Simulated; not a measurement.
The gradient vanishes at this geometry of [borazine]+.

```xyz
12

B      1.0194    -0.9812    -0.0923
N      1.3287     0.2952     0.5655
B      0.4603     1.5173     0.3501
N     -0.9699     1.0245     0.4285
B     -1.3800    -0.2177    -0.2392
N     -0.3620    -1.2134    -0.3893
H      1.8919    -1.7417    -0.4002
H      2.1396     0.3708     1.1937
H      0.6289     1.8160    -0.8778
H     -1.6520     1.5719     0.9698
H     -2.4897    -0.3459    -0.6716
H     -0.6155    -2.0960    -0.8371
```
Charge +1, spin multiplicity 4.

Q: Is this stationary point a minimum or a saddle point for PBE/def2-TZVP, unrestricted? Give the evidence from the Hessian.

A: Minimum. Modes (cm⁻¹): 69, 245, 360, 426, 472, 540 (the lowest ones). At this level the state lies 101.2 kcal/mol above the end found at multiplicity 2. At this point <S²> = 3.76.
